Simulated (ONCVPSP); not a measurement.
## gadolinium: ONCV pseudisation with LDA (Perdew-Wang 92), scalar-relativistic reference atom.

The input file (ONCVPSP 4.0.1):

```
# ATOM AND REFERENCE CONFIGURATION
# atsym  z   nc   nv     iexc    psfile
  Gd 64.00    9    5  -001012      upf
#
#   n    l    f
    1    0    2.00
    2    0    2.00
    2    1    6.00
    3    0    2.00
    3    1    6.00
    3    2   10.00
    4    0    2.00
    4    1    6.00
    4    2   10.00
    4    3    7.00
    5    0    2.00
    5    1    6.00
    5    2    1.00
    6    0    2.00
#
# PSEUDOPOTENTIAL AND OPTIMIZATION
# lmax
    3
#
#   l,   rc,      ep,       ncon, nbas, qcut
    0    2.40    0.00    4    8    5.40
    1    1.90    0.00    4    7    7.10
    2    2.35    0.00    5   10    3.60
    3    1.40    0.00    4    9   12.30
#
# LOCAL POTENTIAL
# lloc, lpopt,  rc(5),   dvloc0
    4    5    1.25    2.00
#
# VANDERBILT-KLEINMAN-BYLANDER PROJECTORs
# l, nproj, debl
    0    2    1.40
    1    2    3.50
    2    1    2.20
    3    2    3.70
#
# MODEL CORE CHARGE
# icmod, fcfact, rcfact
    0    0.00    0.00
#
# LOG DERIVATIVE ANALYSIS
# epsh1, epsh2, depsh
   -3.00    5.00    0.02
#
# OUTPUT GRID
# rlmax, drl
    6.00    0.01
#
# TEST CONFIGURATIONS
# ncnf
    4
# nvcnf
#   n    l    f
    5
    4    3    7.00
    5    0    2.00
    5    1    6.00
    5    2    1.00
    6    0    1.00
#
    5
    4    3    7.00
    5    0    2.00
    5    1    6.00
    5    2    1.00
    6    0    0.00
#
    5
    4    3    7.00
    5    0    2.00
    5    1    6.00
    5    2    0.00
    6    0    0.00
#
    5
    4    3    7.00
    5    0    1.00
    5    1    6.00
    5    2    1.00
    6    0    2.00
#
```

Command:

```bash
oncvpsp.x < Gd.dat > Gd.out
```

The program printed (shortened: citation, most of the input echo, consistency checks and plot data are left out):

```
ONCVPSP  (Optimized Norm-Conservinng Vanderbilt PSeudopotential)
scalar-relativistic version 4.0.1

#   n    l    f        energy (Ha)
    1    0    2.00    -1.8395825E+03
    2    0    2.00    -3.0378076E+02
    2    1    6.00    -2.7044688E+02
    3    0    2.00    -6.7326516E+01
    3    1    6.00    -5.7000425E+01
    3    2   10.00    -4.3339652E+01
    4    0    2.00    -1.3541581E+01
    4    1    6.00    -1.0135583E+01
    4    2   10.00    -5.4233193E+00
    4    3    7.00    -3.2718721E-01
    5    0    2.00    -1.8327903E+00
    5    1    6.00    -1.0056690E+00
    5    2    1.00    -9.8863362E-02
    6    0    2.00    -1.5689338E-01

Reference configufation results
  iterations    30
  all-electron total energy (Ha)   -1.12635660D+04

Begin loop to  construct optimized pseudo wave functions
and semi-local pseudopoentials for all angular momenta

Calculating optimized projector #   1

 for l=   0

    Fraction of norm inside rc  0.978948
    Optimizing pswf for qcut=   5.40 a_B^-1,  ecut=  14.59 Ha
    Residual kinetic energy error=  4.68D-07 Ha

    Energy error per electron        Cutoff
         Ha          eV             Ha
         0.01000     0.27211        3.97
         0.00100     0.02721        8.71
         0.00010     0.00272       10.93
         0.00001     0.00027       12.73

Calculating optimized projector #   2

 for l=   0

    Fraction of norm inside rc  0.101873
    Optimizing pswf for qcut=   5.40 a_B^-1,  ecut=  14.59 Ha
    Residual kinetic energy error=  1.55D-06 Ha

    Energy error per electron        Cutoff
         Ha          eV             Ha
         0.01000     0.27211        2.67
         0.00100     0.02721        8.37
         0.00010     0.00272       11.06
         0.00001     0.00027       13.21

   Wellstate for l =  1  n =  7
     eigenvalue =   2.4943
     asymptotic potential =   2.9943
     half-point radius =  3.2645

Calculating optimized projector #   1

 for l=   1

    Fraction of norm inside rc  0.766788
    Optimizing pswf for qcut=   7.11 a_B^-1,  ecut=  25.25 Ha
    Residual kinetic energy error=  1.44D-06 Ha

    Energy error per electron        Cutoff
         Ha          eV             Ha
         0.01000     0.27211       11.49
         0.00100     0.02721       16.81
         0.00010     0.00272       20.34
         0.00001     0.00027       22.99

Calculating optimized projector #   2

 for l=   1

    Fraction of norm inside rc  0.125701
    Optimizing pswf for qcut=   7.11 a_B^-1,  ecut=  25.25 Ha
    Residual kinetic energy error=  2.81D-05 Ha

    Energy error per electron        Cutoff
         Ha          eV             Ha
         0.01000     0.27211       13.69
         0.00100     0.02721       19.55
         0.00010     0.00272       23.36
         0.00001     0.00027       32.94

Calculating optimized projector #   1

 for l=   2

    Fraction of norm inside rc  0.436291
    Optimizing pswf for qcut=   3.59 a_B^-1,  ecut=   6.46 Ha
    Residual kinetic energy error=  4.28D-03 Ha

    Energy error per electron        Cutoff
         Ha          eV             Ha
         0.01000     0.27211        5.58
         0.00100     0.02721       10.83
         0.00010     0.00272       55.99
         0.00001     0.00027       67.52

   Wellstate for l =  3  n =  6
     eigenvalue =   3.3728
     asymptotic potential =   3.8728
     half-point radius =  2.8065

Calculating optimized projector #   1

 for l=   3

    Fraction of norm inside rc  0.881530
    Optimizing pswf for qcut=  12.29 a_B^-1,  ecut=  75.52 Ha
    Residual kinetic energy error=  1.45D-05 Ha

    Energy error per electron        Cutoff
         Ha          eV             Ha
         0.01000     0.27211       57.21
         0.00100     0.02721       64.61
         0.00010     0.00272       70.35
         0.00001     0.00027       85.38

Calculating optimized projector #   2

 for l=   3

    Fraction of norm inside rc  0.137966
    Optimizing pswf for qcut=  12.29 a_B^-1,  ecut=  75.52 Ha
    Residual kinetic energy error=  1.15D-04 Ha

    Energy error per electron        Cutoff
         Ha          eV             Ha
         0.01000     0.27211       59.69
         0.00100     0.02721       68.29
         0.00010     0.00272       77.14
         0.00001     0.00027      204.06

Construct Vanderbilt / Kleinmman-Bylander projectors

B matrix Hermiticity error, ll=   0
   1   2    1.4223E-04

  Orthonormal projector coefficients  8.4214E+00  1.1622E+00

B matrix Hermiticity error, ll=   1
   1   2   -4.1733E-04

  Orthonormal projector coefficients  8.5003E+00  1.2508E+00

B matrix Hermiticity error, ll=   3
   1   2   -6.8575E-04

  Orthonormal projector coefficients -1.6882E+01 -5.8324E+00

Pseudoatom total energy -107.958025

Diagnostic tests using Vanderbilt-Kleinman-Bylander pseudopotentials
  1 or more projectors used as specified by nproj input data

   l    rcore       rmatch      e in        delta e   norm test  slope test

   0   2.4117000   2.4849245  -1.8327903   0.0000007   1.0001312   1.0001197
   0   2.4117000   2.4849245  -0.1568934   0.0000008   1.0000210   1.0000176

   1   1.9098622   1.9678498  -1.0056690  -0.0000040   1.0000858   1.0000971
   1   1.9098622   1.9678498   2.4943310   0.0000677   1.0002915   1.0002915

   2   2.3546771   2.4261702  -0.0988634   0.0000006   1.0000016   1.0000027

   3   1.4076835   1.4504238  -0.3271872  -0.0000002   1.0002600   1.0002609
   3   1.4076835   1.4504238   3.3728128   0.0001531   1.0002367   1.0002367

 Testing for bound ghosts
   n   l    E NL Schr. Eq   E Basis Diag.   E Cutoff

   1   0       -1.832790       -1.832784     45.62
   2   0       -0.156893       -0.142999     45.62

   2   1       -1.005673       -1.005622     61.09

   3   2       -0.098863       -0.093654     79.80

   4   3       -0.327187       -0.326361    249.37

 Testing for highly-localized positive-energy ghosts
       l    <radius>/rc     E Basis Diag.   E Cutoff

       0        0.336763        1.190527     45.62  WARNING - GHOST(+)

       1        0.975207        9.290545     61.09  WARNING - GHOST(+)

Test configuration 0

   n   l     f        eae           eps        diff
   1   0  2.0000-1839.58252182
   2   0  2.0000 -303.78076381
   2   1  6.0000 -270.44687651
   3   0  2.0000  -67.32651584
   3   1  6.0000  -57.00042474
   3   2 10.0000  -43.33965182
   4   0  2.0000  -13.54158112
   4   1  6.0000  -10.13558318
   4   2 10.0000   -5.42331933
   4   3  7.0000   -0.32718721   -0.32718745   -2.42D-07
   5   0  2.0000   -1.83279026   -1.83278951    7.48D-07
   5   1  6.0000   -1.00566899   -1.00567296   -3.98D-06
   5   2  1.0000   -0.09886336   -0.09886281    5.53D-07
   6   0  2.0000   -0.15689338   -0.15689263    7.51D-07

    Total energies and differences
      AE_ref= -1.12635660D+04  AE_tst= -1.12635660D+04  dif=  0.00D+00
      PS_ref= -1.07958025D+02  PS_tst= -1.07958025D+02  dif=  2.42D-11
      PSP excitation error= -2.42D-11

Test configuration 1

   n   l     f        eae           eps        diff
   1   0  2.0000-1839.82009663
   2   0  2.0000 -304.01721131
   2   1  6.0000 -270.68339737
   3   0  2.0000  -67.56258686
   3   1  6.0000  -57.23650401
   3   2 10.0000  -43.57572353
   4   0  2.0000  -13.77776827
   4   1  6.0000  -10.37180183
   4   2 10.0000   -5.65954852
   4   3  7.0000   -0.56322899   -0.56442100   -1.19D-03
   5   0  2.0000   -2.06898949   -2.06939342   -4.04D-04
   5   1  6.0000   -1.24118815   -1.24115736    3.08D-05
   5   2  1.0000   -0.31765592   -0.31755474    1.01D-04
   6   0  1.0000   -0.35074742   -0.35077597   -2.85D-05

    Total energies and differences
      AE_ref= -1.12635660D+04  AE_tst= -1.12633143D+04  dif=  2.52D-01
      PS_ref= -1.07958025D+02  PS_tst= -1.07706219D+02  dif=  2.52D-01
      PSP excitation error= -7.66D-05

Test configuration 2

   n   l     f        eae           eps        diff
   1   0  2.0000-1840.09721170
   2   0  2.0000 -304.29259313
   2   1  6.0000 -270.95890160
   3   0  2.0000  -67.83707025
   3   1  6.0000  -57.51100440
   3   2 10.0000  -43.85025930
   4   0  2.0000  -14.05243533
   4   1  6.0000  -10.64653880
   4   2 10.0000   -5.93433578
   4   3  7.0000   -0.83755099   -0.84071389   -3.16D-03
   5   0  2.0000   -2.34336610   -2.34439583   -1.03D-03
   5   1  6.0000   -1.51360739   -1.51355018    5.72D-05
   5   2  1.0000   -0.56611276   -0.56585796    2.55D-04

    Total energies and differences
      AE_ref= -1.12635660D+04  AE_tst= -1.12628597D+04  dif=  7.06D-01
      PS_ref= -1.07958025D+02  PS_tst= -1.07251423D+02  dif=  7.07D-01
      PSP excitation error= -2.59D-04

Test configuration 3

psatom: WARNING lschvkbb convergence error n,l,iter=   3   2   4
ea(ii),et,emin,emax -1.069353E-01 -1.176288E-01 -1.176288E-01 -1.176288E-01
run_config: WARNING for fully non-local PS atom, stg. 1
 WARNING no output for configuration 4

Test configuration 4

   n   l     f        eae           eps        diff
   1   0  2.0000-1840.07129001
   2   0  2.0000 -304.25585911
   2   1  6.0000 -270.92313696
   3   0  2.0000  -67.79066825
   3   1  6.0000  -57.46478247
   3   2 10.0000  -43.80480878
   4   0  2.0000  -14.00798828
   4   1  6.0000  -10.60264967
   4   2 10.0000   -5.89037182
   4   3  7.0000   -0.78280213   -0.80445874   -2.17D-02
   5   0  1.0000   -2.26212536   -2.27367450   -1.15D-02
   5   1  6.0000   -1.41197312   -1.41342178   -1.45D-03
   5   2  1.0000   -0.42123792   -0.41923602    2.00D-03
   6   0  2.0000   -0.40129317   -0.40187127   -5.78D-04

    Total energies and differences
      AE_ref= -1.12635660D+04  AE_tst= -1.12615261D+04  dif=  2.04D+00
      PS_ref= -1.07958025D+02  PS_tst= -1.05911491D+02  dif=  2.05D+00
      PSP excitation error= -6.55D-03
```

The run took about 3.9 s on one core of a shared server CPU.
